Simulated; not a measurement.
```yaml
crystal:
  periodic: [false, false, false]
  atoms:
    - {symbol: C, position_ang: [3.503018, 0.671466, -0.054094]}
    - {symbol: C, position_ang: [2.740858, 1.013346, -1.186080]}
    - {symbol: C, position_ang: [1.361326, 0.771615, -1.218396]}
    - {symbol: C, position_ang: [0.712288, 0.178502, -0.110299]}
    - {symbol: C, position_ang: [1.507876, -0.145873, 0.994733]}
    - {symbol: C, position_ang: [2.876932, 0.080599, 1.058478]}
    - {symbol: I, position_ang: [0.383766, -1.103252, 2.748895]}
    - {symbol: C, position_ang: [-1.209011, -0.713266, 1.146301]}
    - {symbol: C, position_ang: [-2.539422, -1.050481, 1.360670]}
    - {symbol: C, position_ang: [-3.464011, -0.783285, 0.334675]}
    - {symbol: C, position_ang: [-3.027005, -0.190850, -0.864161]}
    - {symbol: C, position_ang: [-1.677610, 0.137241, -1.048752]}
    - {symbol: C, position_ang: [-0.731692, -0.122991, -0.029717]}
    - {symbol: H, position_ang: [4.586998, 0.864867, -0.036825]}
    - {symbol: H, position_ang: [3.230984, 1.475464, -2.056334]}
    - {symbol: H, position_ang: [0.781659, 1.046072, -2.113167]}
    - {symbol: H, position_ang: [3.456803, -0.194900, 1.955146]}
    - {symbol: H, position_ang: [-2.862013, -1.514464, 2.307675]}
    - {symbol: H, position_ang: [-4.526556, -1.038101, 0.471720]}
    - {symbol: H, position_ang: [-3.750571, 0.017990, -1.666632]}
    - {symbol: H, position_ang: [-1.354606, 0.600314, -1.993838]}
basis:
  gaussian: {orbitals: def2-TZVP, initial_orbitals: start.molden}
magnetization: {spin_polarized: true, initial_magnetization: 1}
hamiltonian: {xc: pbe0, dispersion: d4}
scf: {omitted_lower_state_checks: [starts]}
output: {orbitals: {seedname: orbitals}}
```

The file start.molden holds the orbitals of an earlier run on this structure, at another level or in another basis.

```sh
$ dft run in.yaml --threads 4 --pin off --events-out ev --progress --plain --max-ram 6963MiB
```

(1) Does this run fit into the memory that it is given?

Answers

(1) No. It has 470 basis functions, and the program plans for 7.17 GiB where 6.79 GiB are given.

Time and hardware: the PBE0-D4/def2-TZVP single point behind this (21 atoms in its input) lasted 23 s of wall time on 4 threads of Arm Neoverse V1. The host was shared, and the program was a development build.
